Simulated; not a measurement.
Program: an electronic-structure code.

Input file:

```yaml
accuracy: low
crystal:
  lattice:
    - [6.265827, 0.0, 0.0]
    - [0.0, 6.265827, 0.0]
    - [0.0, 0.0, 6.265827]
  atoms:
    - { symbol: O, position: [0.77007582, 0.8419824, 0.22818072] }
    - { symbol: H, position: [0.83563395, 0.94294045, 0.10934232] }
    - { symbol: H, position: [0.70431838, 0.71920444, 0.15899612] }
    - { symbol: O, position: [0.32009103, 0.08040863, 0.27557562] }
    - { symbol: H, position: [0.20252359, 0.11924584, 0.37283099] }
    - { symbol: H, position: [0.28212867, 0.04473752, 0.11401097] }
    - { symbol: O, position: [0.83952087, 0.18640588, 0.94196241] }
    - { symbol: H, position: [0.75633997, 0.27081192, 1.03641126] }
    - { symbol: H, position: [0.74509671, 0.12712984, 0.84623739] }
    - { symbol: O, position: [0.46637066, 0.47954519, 0.12000727] }
    - { symbol: H, position: [0.35311799, 0.45977427, 0.22351181] }
    - { symbol: H, position: [0.38825965, 0.52773649, 0.00481137] }
    - { symbol: O, position: [0.19885665, 0.00753558, 0.91159672] }
    - { symbol: H, position: [0.27375839, -0.07529111, 0.7995626] }
    - { symbol: H, position: [0.08574037, 0.08553465, 0.84266873] }
    - { symbol: O, position: [0.12627426, 0.66930492, 0.51027385] }
    - { symbol: H, position: [0.01942706, 0.56121489, 0.56053765] }
    - { symbol: H, position: [0.04223733, 0.75869949, 0.41048971] }
    - { symbol: Zn, position: [0.57298641, 0.00590502, 0.43495607] }
    - { symbol: Cl, position: [0.56982307, 0.83648303, 0.73728244] }
    - { symbol: Cl, position: [0.78419728, 0.30133915, 0.45463154] }
basis:
  ecutwfc: 420.0
kpoints:
  mp_grid: { grid: [1, 1, 1] }
hamiltonian:
  xc: pbe
  dispersion: d3bj
scf:
  occupations: { method: fermi_dirac, width: 0.02 }
  lower_state_search: "off"
  max_iter: 99
md:
  timestep: 0.5
  n_steps: 25
  ensemble: nvt_langevin
  temperature: 400.0
  initial_velocities: maxwell_boltzmann
  seed: 279547
  friction: 0.01
  masses: [{ species: O, mass: 0.0 }]
```

Command:

```bash
$ dft run input.yaml --threads 1 --pin off --max-ram 3072MiB --backend cpu --events-out ev --progress --plain --runs-dir out
```

Q: What does the program answer?

A: The input was rejected before any iteration.

```
Error: invalid value for `md.masses[].mass`: must be finite and > 0; got 0 u
```

The PBE-D3(BJ) dynamics run behind this (21 atoms in its input) lasted 0.02 s of wall time on one thread of Arm Neoverse V2. The host was shared, and the program was a development build.
